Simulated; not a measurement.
N2+, 5 electrons, occupied as [He] 2s1.5 2p1 3p0.5 (fractional occupations, a model configuration). Method: Dirac Kohn-Sham, HCTH/407, spin-unpolarised, spherical densities, finite nucleus; open shells fill j = l - 1/2 first; Fermi nuclear charge, rms radius 2.5582 fm; computed with a radial shooting solver on a logarithmic mesh with Libxc functionals.

Radial electron density D(r) = 4 pi r^2 rho(r):

r (bohr),D(r) (e/bohr)
0.01146,0.2921
0.01282,0.3585
0.01445,0.4453
0.01629,0.5516
0.01822,0.6715
0.02055,0.8262
0.02317,1.012
0.02612,1.235
0.02922,1.479
0.03294,1.785
0.03714,2.139
0.04154,2.517
0.04684,2.972
0.05281,3.477
0.05907,3.987
0.0666,4.566
0.07509,5.161
0.08399,5.710
0.0947,6.264
0.1068,6.746
0.1194,7.097
0.1347,7.330
0.1518,7.380
0.1698,7.238
0.1915,6.877
0.2159,6.312
0.2415,5.635
0.2723,4.806
0.307,3.952
0.3461,3.160
0.3871,2.548
0.4365,2.084
0.4921,1.841
0.5505,1.803
0.6206,1.911
0.6998,2.096
0.7827,2.258
0.8825,2.343
0.995,2.285
1.113,2.091
1.255,1.759
1.415,1.359
1.582,0.9908
1.784,0.6630
2.012,0.4328
2.25,0.3034
2.537,0.2330
2.86,0.2026
3.199,0.1857
3.607,0.1620
4.067,0.1296
4.586,0.09388
5.129,0.06222
5.783,0.03367
6.521,0.01448
7.294,0.005323
8.223,0.001452
9.272,0.0003104

D(r) has 2 maxima, at r = 0.147, 0.897 bohr, and minima at 0.533 bohr, inside which lie 2.15 electrons.

Cost: the calculation behind this took 0.09 s of wall time on one thread (processor not recorded).
